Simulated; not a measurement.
The numbers below are computed, except where a source is named.
Neutral americium, 95 electrons, occupied as [Xe] 4f14 5d10 5f7 6s1.5 6p6 7s2 6d0.5 (fractional occupations, a model configuration).

Code: a radial shooting solver on a logarithmic mesh with Libxc functionals. Model: Dirac Kohn-Sham, exchange-only PBE, spin-unpolarised, spherical densities, point nucleus; open shells fill j = l - 1/2 first.

Energy parts (eV):
| part | energy |
|---|---|
| total | -830333.58 |
| kinetic | 1038878.83 |
| electron-nucleus | -2163657.72 |
| Hartree | 308118.74 |
| exchange | -13673.42 |

Orbitals (lengths in bohr, moments of r in powers of bohr):
orbital,occ.,eigenvalue (eV),<1/r>,<r^2>,<r^4>,small-component weight
1s1/2,2,-125338.8,130.7,0.0002382,1.641e-07,1.38e-01
2s1/2,2,-23694.56,33.25,0.003492,0.00002192,3.27e-02
2p1/2,2,-22862.28,33.10,0.002391,0.00001244,3.28e-02
2p3/2,4,-18363.03,23.65,0.003553,0.00002484,2.73e-02
3s1/2,2,-6041.112,12.04,0.02262,0.0007790,1.13e-02
3p1/2,2,-5664.524,11.92,0.02027,0.0006577,1.12e-02
3p3/2,4,-4618.946,9.416,0.02636,0.001088,9.60e-03
3d3/2,4,-4033.740,9.320,0.01969,0.0006824,9.50e-03
3d5/2,6,-3825.719,8.834,0.02130,0.0007865,9.10e-03
4s1/2,2,-1566.832,5.160,0.1042,0.01556,4.14e-03
4p1/2,2,-1395.898,5.042,0.1036,0.01573,4.03e-03
4p3/2,4,-1118.875,4.183,0.1304,0.02474,3.41e-03
4d3/2,4,-850.1379,4.006,0.1287,0.02546,3.20e-03
4d5/2,6,-799.7950,3.835,0.1370,0.02879,3.05e-03
4f5/2,6,-446.0303,3.581,0.1282,0.02902,2.71e-03
4f7/2,8,-432.5510,3.516,0.1322,0.03078,2.65e-03
5s1/2,2,-351.6304,2.311,0.4390,0.2699,1.37e-03
5p1/2,2,-283.7725,2.196,0.4739,0.3200,1.27e-03
5p3/2,4,-215.6799,1.873,0.5973,0.5093,1.05e-03
5d3/2,4,-116.9541,1.652,0.7444,0.8361,8.48e-04
5d5/2,6,-106.8359,1.585,0.7969,0.9608,7.99e-04
5f5/2,6,-3.3506,1.031,2.227,13.37,3.69e-04
5f7/2,1,-2.1856,0.9947,2.479,18.50,3.47e-04
6s1/2,1.5,-50.8856,0.9663,2.147,6.661,3.31e-04
6p1/2,2,-31.2111,0.8521,2.717,11.10,2.62e-04
6p3/2,4,-20.4966,0.7110,3.729,21.39,1.90e-04
6d3/2,0.5,-1.2502,0.3885,15.39,585.8,5.50e-05
6d5/2,0,-0.8214,0.3469,20.37,1086,4.36e-05
7s1/2,2,-3.5687,0.3085,19.10,599.3,3.45e-05

The highest occupied level is 6d3/2 at -1.250 eV. Summed over all electrons, <r^2> = 101.8 bohr^2, which gives a Langevin (diamagnetic) susceptibility term of -80.6 x 10^-6 cm^3/mol. The density falls to 0.001 e/bohr^3 at r = 5.26 bohr.

Cost: the run behind this needed 0.32 s (wall time) on one thread (processor not recorded).
